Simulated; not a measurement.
Relative energy of two structures of AlClGaH3Si

Structure a is a singlet given by its coordinates and structure b is a singlet given by its coordinates. Both are isolated molecules in the gas phase, relaxed with PBE0-D3(BJ)/pcseg-1.

a (Å):

```xyz
7

Al   -1.3130   -1.4178   -0.1160
Cl   -3.1535   -2.4367   -0.0358
Ga    0.5041    0.5460   -0.0627
Si    0.9208   -1.7040   -1.0992
H     1.1005   -3.1992   -1.1024
H     1.1577   -1.2556   -2.5112
H    -0.8960   -0.5961    1.2469
```

Close contacts (Å): Al1–Cl2 2.11, Al1–Ga3 2.68, Al1–Si4 2.46, Ga3–Si4 2.51, Al1–H7 1.65, Si4–H5 1.51, Si4–H6 1.50.

b (Å):

```xyz
7

Al    0.5045   -0.8797    0.5399
Cl   -0.0139   -3.7283   -2.4032
Ga   -1.5429   -2.2973    0.7170
Si   -0.6353   -1.9398   -1.5103
H    -0.5010   -0.9511   -2.6375
H     1.7184   -0.0029    1.0661
H    -1.0781   -0.2795    0.6480
```

Close contacts (Å): Al1–Ga3 2.50, Al1–Si4 2.57, Cl2–Si4 2.09, Ga3–Si4 2.43, Al1–H6 1.59, Al1–H7 1.70, Ga3–H7 2.07, Si4–H5 1.51.

Q: Estimate E(b) − E(a) at the level CCSD(T)/def2-SVP + ΔMP2/def2-TZVPP.

A: Calculated at CCSD(T)/def2-SVP + ΔMP2/def2-TZVPP: E(b) − E(a) = +76.2 kJ/mol, so structure a lies lower.

Level by level:

```json
{"level": "PBE0-D3(BJ)/pcseg-1", "geometry": "PBE0-D3(BJ)/pcseg-1", "E(b) − E(a) (kJ/mol)": "+77.6", "departure from the last row (kJ/mol)": "+1.4", "job, with rough time for the two": "optimisation, 2.6 min"}
{"level": "HF/def2-SVP", "geometry": "PBE0-D3(BJ)/pcseg-1", "E(b) − E(a) (kJ/mol)": "+103.4", "departure from the last row (kJ/mol)": "+27.2", "job, with rough time for the two": "part of the CCSD(T) run"}
{"level": "MP2/def2-SVP", "geometry": "PBE0-D3(BJ)/pcseg-1", "E(b) − E(a) (kJ/mol)": "+87.4", "departure from the last row (kJ/mol)": "+11.2", "job, with rough time for the two": "part of the CCSD(T) run"}
{"level": "CCSD(T)/def2-SVP", "geometry": "PBE0-D3(BJ)/pcseg-1", "E(b) − E(a) (kJ/mol)": "+91.3", "departure from the last row (kJ/mol)": "+15.1", "job, with rough time for the two": "single point"}
{"level": "CCSD(T)/def2-SVP + ΔMP2/def2-TZVPP", "geometry": "PBE0-D3(BJ)/pcseg-1", "E(b) − E(a) (kJ/mol)": "+76.2", "departure from the last row (kJ/mol)": "", "job, with rough time for the two": "single point, 94 s"}
```

The levels shown agree on the order. The largest departure from CCSD(T)/def2-SVP + ΔMP2/def2-TZVPP is that of HF/def2-SVP, 27.2 kJ/mol. Levels run at GFN2-xTB geometries aren't shown. The last row adds to CCSD(T) the change of the MP2 difference between the two basis sets, here −15.1 kJ/mol, a large step that makes the value less sure.

With harmonic frequencies from PBE0-D3(BJ)/pcseg-1 (ideal gas, rigid rotor, one conformer each, 298.15 K, 1 atm): the zero-point term adds −1.2 kJ/mol; ΔH is +73.9 and ΔG +78.1 kJ/mol.

The correlated steps freeze 24 core orbitals; the filled d shell of Ga is correlated, in a basis made for valence electrons. Codes used: unnamed code; the last row on 1 thread of Intel(R) Xeon(R) Processor @ 2.50GHz (Skylake/Cascade Lake) on a shared host.
